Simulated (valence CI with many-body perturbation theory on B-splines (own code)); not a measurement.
# Level structure of Hs95+

Method: configuration interaction combined with many-body perturbation theory (CI+MBPT): three valence electrons over a frozen Dirac-Fock core [Ne], a basis of 11 s, 11 p, 10 d, 8 f, 5 g, 2 h functions for each j, with the one-electron correlation potential Σ1, the two-electron term Σ2, the three-electron term Σ3, Breit, model QED; selected CI, second order for the rest, scaled by the run's own slope (own B-spline code, finite nucleus).

The last digits are not significant, and no measured levels were compared; by estimate large intervals hold to a few tenths of a per cent, small ones and those within an open d or f shell to about a per cent.

Levels 91 to 135 of 179, with energies above the lowest level, (3s^2 3p1/2) J=1/2. "Leading %" is the weight of the configuration and term that name the level; weights of strongly mixed levels are sums over their largest components and can fall short, so below about 35 % the name and the second component can differ from the true leading terms, or belong to a minority configuration. In the jj column 3d3/2^4 stands for four electrons in 3d with j = 3/2. Lifetimes count E1, E2, E3, M1 and M2 decay at the calculated energies, and are blank where another channel may lead or the interval is too uncertain; long ones can be off by a factor of two.

```
No.  Configuration  Term     J  E (eV)  Leading %   Second component                 Leading jj  Lifetime
 91         3s2 4p   2P°   1/2  8288.9         99                             3s^2 4p1/2 (99 %)   6.67 fs
 92         3p2 3d    2D   3/2  8372.0         30     27 % 3p2 3d 4P      3p3/2^2 3d3/2 (100 %)   3.89 fs
 93         3p2 3d    2F   5/2  8383.8         29     28 % 3p2 3d 4D      3p3/2^2 3d3/2 (100 %)   3.96 fs
 94         3p2 3d    2F   7/2  8384.4         40     29 % 3p2 3d 2G      3p3/2^2 3d3/2 (100 %)   4.05 fs
 95         3p2 3d    4P   1/2  8385.8         52     22 % 3p2 3d 2P      3p3/2^2 3d3/2 (100 %)   3.87 fs
 96       3s 3p 4s   4P°   1/2  8418.3         84  15 % 3s 3p 4s 2P°         3s 3p1/2 4s (99 %)   2.33 fs
 97         3p2 3d    2D   3/2  8419.7         71     14 % 3p2 3d 4D      3p3/2^2 3d3/2 (100 %)   4.01 fs
 98       3s 3p 4s   4P°   3/2  8442.3         57  43 % 3s 3p 4s 2P°        3s 3p1/2 4s (100 %)   2.15 fs
 99       3s 3p 4s   2P°   1/2  8464.6         95   5 % 3s 3p 4s 4P°        3s 3p1/2 4s (100 %)   2.43 fs
100       3s 3p 4p    4D   1/2  8545.2         71   20 % 3s 3p 4p 2P     3s 3p1/2 4p1/2 (100 %)   3.56 fs
101       3s 3p 4p    4D   3/2  8569.4         38   36 % 3s 3p 4p 2D     3s 3p1/2 4p1/2 (100 %)   2.23 fs
102       3s 3p 4p    4P   1/2  8600.2         43   31 % 3s 3p 4p 2S     3s 3p1/2 4p1/2 (100 %)   3.24 fs
103         3p 3d2   4F°   3/2  8711.2         29    28 % 3p 3d2 4D°      3p3/2 3d3/2^2 (100 %)   4.26 fs
104         3p 3d2   2G°   7/2  8721.6         35    28 % 3p 3d2 2F°      3p3/2 3d3/2^2 (100 %)   4.45 fs
105         3p 3d2   4F°   5/2  8722.1         31    20 % 3p 3d2 2F°      3p3/2 3d3/2^2 (100 %)   4.36 fs
106         3p 3d2   4D°   1/2  8724.0         69    26 % 3p 3d2 2P°      3p3/2 3d3/2^2 (100 %)   4.25 fs
107         3p 3d2   2P°   3/2  8768.0         40    18 % 3p 3d2 4P°      3p3/2 3d3/2^2 (100 %)   4.29 fs
108         3p2 4s    4P   1/2  8784.1         45     32 % 3p2 4s 2S          3p1/2^2 4s (99 %)   2.55 fs
109         3p2 3d    2F   7/2  8816.1         50     40 % 3p2 3d 4D      3p3/2^2 3d5/2 (100 %)   5.47 fs
110         3p2 3d    4F   9/2  8816.6         66     34 % 3p2 3d 2G      3p3/2^2 3d5/2 (100 %)   5.56 fs
111         3p2 3d    2P   1/2  8837.5         64     22 % 3p2 3d 2S      3p3/2^2 3d5/2 (100 %)   5.31 fs
112         3p2 3d    2D   5/2  8867.0         73     18 % 3p2 3d 4D      3p3/2^2 3d5/2 (100 %)   5.45 fs
113         3p2 3d    2P   3/2  8879.8         46     24 % 3p2 3d 2D      3p3/2^2 3d5/2 (100 %)   5.28 fs
114         3p2 3d    2D   5/2  8885.7         51     24 % 3p2 3d 4P       3p3/2^2 3d5/2 (99 %)   5.34 fs
115         3p2 4p   2P°   1/2  8904.7         47    37 % 3p2 4p 4D°       3p1/2^2 4p1/2 (99 %)   1.63 fs
116            3d3    2D   3/2  9078.9         44        36 % 3d3 4F            3d3/2^3 (100 %)   4.68 fs
117         3p 3d2   4G°   9/2  9146.8         61    21 % 3p 3d2 2G°  3p3/2 3d3/2 3d5/2 (100 %)   6.37 fs
118         3p 3d2   4F°   7/2  9156.7         33    24 % 3p 3d2 4D°  3p3/2 3d3/2 3d5/2 (100 %)   6.20 fs
119         3p 3d2   2H°  11/2  9174.0         75    25 % 3p 3d2 4G°  3p3/2 3d3/2 3d5/2 (100 %)   6.69 fs
120         3p 3d2   4P°   5/2  9177.7         32    26 % 3p 3d2 2F°  3p3/2 3d3/2 3d5/2 (100 %)   6.12 fs
121         3p 3d2   4D°   3/2  9178.4         45    38 % 3p 3d2 2D°  3p3/2 3d3/2 3d5/2 (100 %)   6.04 fs
122         3p 3d2   4D°   5/2  9179.2         51    19 % 3p 3d2 4P°  3p3/2 3d3/2 3d5/2 (100 %)   6.14 fs
123         3p 3d2   2S°   1/2  9179.4         41    25 % 3p 3d2 4P°  3p3/2 3d3/2 3d5/2 (100 %)   5.99 fs
124         3p 3d2   2G°   7/2  9186.4         42    20 % 3p 3d2 4D°  3p3/2 3d3/2 3d5/2 (100 %)   6.32 fs
125         3p 3d2   2G°   7/2  9205.6         38    24 % 3p 3d2 4F°   3p3/2 3d3/2 3d5/2 (99 %)   6.19 fs
126         3p 3d2   2D°   5/2  9206.9         46    20 % 3p 3d2 4D°  3p3/2 3d3/2 3d5/2 (100 %)   6.08 fs
127         3p 3d2   2G°   9/2  9212.4         70    18 % 3p 3d2 2H°  3p3/2 3d3/2 3d5/2 (100 %)   6.36 fs
128         3p 3d2   2P°   3/2  9214.4         33    30 % 3p 3d2 4S°  3p3/2 3d3/2 3d5/2 (100 %)   5.96 fs
129         3p 3d2   2D°   3/2  9229.8         54    17 % 3p 3d2 4P°  3p3/2 3d3/2 3d5/2 (100 %)   6.09 fs
130         3p 3d2   2F°   5/2  9237.2         72    18 % 3p 3d2 2D°  3p3/2 3d3/2 3d5/2 (100 %)   6.10 fs
131         3p 3d2   2P°   1/2  9244.3         73    13 % 3p 3d2 4D°  3p3/2 3d3/2 3d5/2 (100 %)   6.06 fs
132         3s2 4p   2P°   3/2  9282.5         99                             3s^2 4p3/2 (99 %)   11.7 fs
133         3s2 4d    2D   3/2  9417.7         99                             3s^2 4d3/2 (99 %)   2.14 fs
134            3d3    4F   5/2  9526.0         76        21 % 3d3 2D      3d3/2^2 3d5/2 (100 %)   6.97 fs
135            3d3    4P   3/2  9536.6         38        35 % 3d3 4F      3d3/2^2 3d5/2 (100 %)   6.88 fs
```

Where two levels of one J and parity lie close, their mixing, g and order are uncertain.

Cost: the run behind this took 89 s of wall time on one thread of Arm Neoverse V1. The host was shared with other jobs, which can slow a run.
